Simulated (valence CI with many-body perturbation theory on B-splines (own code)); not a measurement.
Results of a calculation; reference values are marked as such.
**Basis-set convergence for Db**

Method: configuration interaction combined with many-body perturbation theory (CI+MBPT): five valence electrons over a frozen Dirac-Fock core [Rn] 5f14, a basis of 7 s, 7 p, 8 d, 6 f, 4 g, 1 h functions for each j, with the one-electron correlation potential Σ1 (screened to all orders), the two-electron term Σ2, the three-electron term Σ3, Breit, model QED; selected single and double excitations, second order for the rest (own B-spline code, finite nucleus).

For open d shells near neutrality this method errs by about 400 cm⁻¹ on average, and by 1,000 to 3,000 in the worst levels. Among the levels kept, up to 1600 cm⁻¹ of a level comes from second order outside the variational space, and about a tenth of that is noise between levels of different J, which matters for small intervals.

The reference run has the lowest level (6d3/2^3 7s^2) J=3/2 and an ionisation energy of 7.05573 eV. Its largest variational space holds 20000 state functions.

Levels are named by their leading jj configuration (3d3/2^4 stands for four electrons in 3d with j = 3/2), which in mixed levels can hold well under half, so a name can repeat and another be missing. Letters in brackets count levels of one name in rising energy.

Changed runs:
A. basis 6 s, 6 p, 5 d, 5 f, 1 g
B. basis 5 s, 5 p, 4 d, 4 f

Excitation energies of the reference run in cm⁻¹, and shifts in cm⁻¹:

```csv
Level,Reference,A,B
(6d3/2^2 6d5/2 7s^2) J=5/2,4794,-101,-82
(6d3/2^2 6d5/2 7s^2) J=3/2,7696,-14,-8.5
(6d3/2^2 7s^2 7p1/2) J=5/2,7855,-383,-427
(6d3/2^2 6d5/2 7s^2) J=7/2,7912,-80,+36
(6d3/2^2 6d5/2 7s^2) J=1/2,8276,+3.3,-94
(6d3/2^2 6d5/2 7s^2) J=9/2,9608,-3.7,+259
(6d3/2^2 7s^2 7p1/2) J=3/2,12554,-381,-429
(6d3/2 6d5/2^2 7s^2) J=5/2 [a],13709,-43,-131
(6d3/2 6d5/2^2 7s^2) J=7/2 [a],13998,-23,+270
(6d3/2^2 7s^2 7p1/2) J=1/2,14032,-312,-755
(6d3/2 6d5/2^2 7s^2) J=3/2,15299,-68,-150
(6d3/2 6d5/2^2 7s^2) J=9/2,15512,-29,+383
Ionisation energy (eV),7.05573,-0.06311,-0.10090
```

Time and hardware: 3 timed runs behind this needed 4.7 to 9.1 min of wall time each, on one thread of Arm Neoverse N1. The hosts were shared with other jobs, which can slow a run.
